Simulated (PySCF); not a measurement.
## How a change of structure moves an absorption spectrum

The calculation used TDDFT CAM-B3LYP/def2-SVPD, vertical, gas phase, core orbitals frozen in the response, def2 core potentials past Kr (PySCF). Geometries: PBE0-D3(BJ)/def2-SVP; one conformer of each isolated species. Triplets are in the Tamm–Dancoff approximation. 'Strongest' means the level of largest summed f among the lowest 10 singlets; it needn't be the same kind of state in each. Atoms past krypton carry core potentials; spin–orbit coupling is left out.

Parent: `[O]=[Mo](=[O])([Cl])[Cl]` (MoO2Cl2), with lowest singlet excitation energy 4.53 eV, S1–T1 gap 0.47 eV, mean static polarisability 71.0 au, energy of the strongest computed level 4.96 eV. Its spectrum: 4.53 eV (f 0.003); 4.69 eV (f 0.000); 4.71 eV (f 0.001); 4.96 eV (f 0.041); 5.11 eV (f 0.000).

Shifts from the parent:

| change | SMILES | Δ S1 (eV) | Δ S1−T1 (eV) | Δ α (au) | Δ strongest (eV) |
| --- | --- | --- | --- | --- | --- |
| ligand (both): Cl to OSiMe3 | C[Si](C)(C)[O][Mo](=[O])(=[O])[O][Si](C)(C)C | +0.56 | +0.03 | +102.0 | +1.42 |
| ligand (both): Cl to OiPr | CC(C)[O][Mo](=[O])(=[O])[O]C(C)C | +0.52 | +0.04 | +55.8 | +1.31 |

Q: Predict the same shifts for this change: ligand (both): Cl to OtBu (`CC(C)(C)[O][Mo](=[O])(=[O])[O]C(C)(C)C`).

A: Δ lowest singlet excitation energy +0.64 eV, Δ S1–T1 gap +0.23 eV, Δ mean static polarisability +80.5 au, Δ energy of the strongest computed level +0.84 eV. Spectrum: 5.17 eV (f 0.001); 5.17 eV (f 0.002); 5.20 eV (f 0.006); 5.51 eV (f 0.000); 5.74 eV (f 0.000). All changes raise S1, and it rises most with ligand (both): Cl to OtBu (+0.64 eV). S1 is simply the lowest singlet of each species and needn't be the same kind of state throughout.

Time and hardware: 4 timed runs behind this (TDDFT CAM-B3LYP/def2-SVPD; inputs of 5 to 31 atoms) needed 17 s to 3.6 min of wall time each, on 1 to 2 threads of various AMD EPYC and Intel Xeon processors (where recorded). Some hosts were shared with other jobs.
